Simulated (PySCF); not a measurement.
# TDDFT excited states: C7H8

Species: C7H8.
SMILES: `C1[C@H]2[C@@H]3[C@H]2[C@@H]2[C@H]1[C@H]32`

Method: TDDFT wB97X-D/def2-SVPD, vertical, gas phase, core orbitals frozen in the response in PySCF. Geometry: GFN2-xTB; no solvent, vibrations or thermal averaging.

| state | E (eV) | E (hartree) | f | symmetry | main configurations (H = HOMO, L = LUMO) |
| --- | --- | --- | --- | --- | --- |
| S1 | 6.79 | 0.2495 | 0.0001 | – | H→L (93%) |
| S2 | 7.00 | 0.2571 | 0.0000 | – | H→L+1 (86%), H→L+7 (9%) |
| S3 | 7.53 | 0.2765 | 0.0000 | – | H→L+2 (84%), H→L+4 (11%) |
| S4 | 7.71 | 0.2832 | 0.0032 | B1 or B2 | H→L+3 (74%), H→L+5 (18%) |
| S5 | 7.98 | 0.2932 | 0.0000 | – | H-1→L (45%), H→L+7 (41%) |
| S6 | 8.11 | 0.2982 | 0.0000 | – | H-1→L (44%), H→L+7 (41%) |
| S7 | 8.16 | 0.3000 | 0.018 | A1 | H→L+4 (71%), H→L+10 (11%), H→L+2 (11%) |
| S8 | 8.19 | 0.3009 | 0.0028 | B1 or B2 | H→L+5 (49%), H-1→L+1 (23%), H→L+3 (11%) |

Triplets (Tamm–Dancoff): T1 6.42 eV, H→L+1 (59%), H→L+7 (29%); T2 6.73 eV, H→L (90%); T3 7.42 eV, H→L+2 (69%), H→L+4 (20%).

The lowest singlet lies at 6.79 eV (183 nm, vacuum ultraviolet) and is dark (f under 0.0005); its leading configuration is HOMO→LUMO (93%). The strongest level in the table is S7 at 8.16 eV (152 nm, f = 0.018). Löwdin shares by element: HOMO carbon 75% or more (atoms not listed hold the other 25%); LUMO carbon 32% or more (atoms not listed hold the other 68%). Weighted by f, the mean energy of these states is 8.10 eV. Of the 8 states listed, 1 reaches f = 0.01 and 5 stay under 0.0005. Orbital energies (eV): HOMO-3 -10.80, HOMO-2 -9.88, HOMO-1 -9.56, HOMO -8.30, LUMO 2.56, LUMO+1 3.03, LUMO+2 3.21. Symmetry labels in C2v follow from the direction of the transition dipole and are given only for states with f of 0.002 or more; B1 and B2 swap with the choice of axes. The window holds the lowest 8 singlets.

Cost: the TDDFT wB97X-D/def2-SVPD run behind this (15 atoms in its input) needed 41 s of wall time on one thread (processor not recorded).
